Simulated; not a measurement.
Calculated with a radial shooting solver on a logarithmic mesh with Libxc functionals: scalar-relativistic Kohn-Sham, r2SCAN, spin-polarised, spherical densities, finite nucleus; open shells are filled with parallel spins first (spin-orbit coupling, left out, can overturn this in heavy ions); meta-GGA in the generalised Kohn-Sham scheme; Fermi nuclear charge, rms radius of each element as measured or else 0.836 A^(1/3) + 0.57 fm. Each species is in its NIST ground configuration. Rank At, F, Cl, I, Br by radius at which the density is 0.001 e/bohr^3 (bohr), largest first.

Answer. At 4.64, I 4.50, Br 4.13, Cl 3.88, F 3.09.

Timing: 10 timed runs behind this needed 0.09 to 0.27 s of wall time each (median 0.15 s), on one thread (processor not recorded).
